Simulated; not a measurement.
```yaml
crystal:
  periodic: [false, false, false]
  atoms:
    - {symbol: C, position_ang: [-0.036636, 0.844644, -0.028159]}
    - {symbol: C, position_ang: [-0.252626, -0.137719, 0.060189]}
    - {symbol: C, position_ang: [0.311457, -0.731332, -0.021341]}
    - {symbol: Br, position_ang: [-0.014816, -1.819913, 0.090140]}
    - {symbol: H, position_ang: [-0.162792, 1.055517, 0.523095]}
    - {symbol: H, position_ang: [-0.443750, 1.173301, -0.507680]}
    - {symbol: H, position_ang: [0.705112, 0.931226, -0.165957]}
    - {symbol: H, position_ang: [-1.020120, -0.322510, 0.231537]}
    - {symbol: H, position_ang: [1.045357, -0.753313, -0.185509]}
basis:
  gaussian: {orbitals: aug-cc-pVDZ}
hamiltonian: {xc: {name: BHLYP}}
output: {forces: true}
```

```sh
$ dft run in.yaml --threads 4 --pin off --events-out ev --progress --plain --max-ram 10444MiB
```

Shortened log:

```
Functional definition: BHLYP
1513 factors; integrals over basis functions are off by at most 1.5e-4 eV
mean field evaluation 1: about -73103.4614 eV, gradient 1.4e2 eV
mean field evaluation 2: about -72981.5149 eV, gradient 2.5e2 eV
mean field evaluation 4: about -73142.5056 eV, gradient 7.2e0 eV
mean field evaluation 8: about -73142.5858 eV, gradient 1.1e-1 eV
mean field evaluation 16: about -73142.5962 eV, gradient 3.3e-5 eV
a density is far from that of the atoms, so the factors are made again for it
1572 factors; integrals over basis functions are off by at most 1.2e-4 eV
mean field -73142.59618504 eV, -2687.9408319679 hartree, gradient 7.2e-6 eV, S^2 0.000000; 0 other end points of the search recorded, 0 dependent functions left out
reference -73142.59641069 eV, -2687.9408402603 hartree; 29, 29 occupied and 121, 121 virtual orbitals, 1572 factors
Total energy: -73142.59641069 eV, -2687.9408402603 hartree
Atom 0 at    -0.036636     0.844644    -0.028159 Å, force    22.451775     8.967336   -45.648916 eV/Å
Atom 1 at    -0.252626    -0.137719     0.060189 Å, force   -87.408999    65.951834    12.291530 eV/Å
Atom 2 at     0.311457    -0.731332    -0.021341 Å, force    99.011109    -5.216325   -17.902236 eV/Å
Atom 3 at    -0.014816    -1.819913     0.090140 Å, force   -31.569489  -130.841190    12.135399 eV/Å
Atom 4 at    -0.162792     1.055517     0.523095 Å, force   -17.411720    32.892012    76.489108 eV/Å
Atom 5 at    -0.443750     1.173301    -0.507680 Å, force   -24.422038    21.482911   -28.955023 eV/Å
Atom 6 at     0.705112     0.931226    -0.165957 Å, force    29.813317     5.819873    -5.970669 eV/Å
Atom 7 at    -1.020120    -0.322510     0.231537 Å, force   -22.432147    -3.099262     4.881274 eV/Å
Atom 8 at     1.045357    -0.753313    -0.185509 Å, force    31.968192     4.042811    -7.320466 eV/Å
Dipole moment:     0.049279     0.746676    -0.040805 e Å
```

In this input the geometry is squeezed to about two thirds of its size. Self-consistency was reached. The result belongs to that input, not to the molecule as meant.
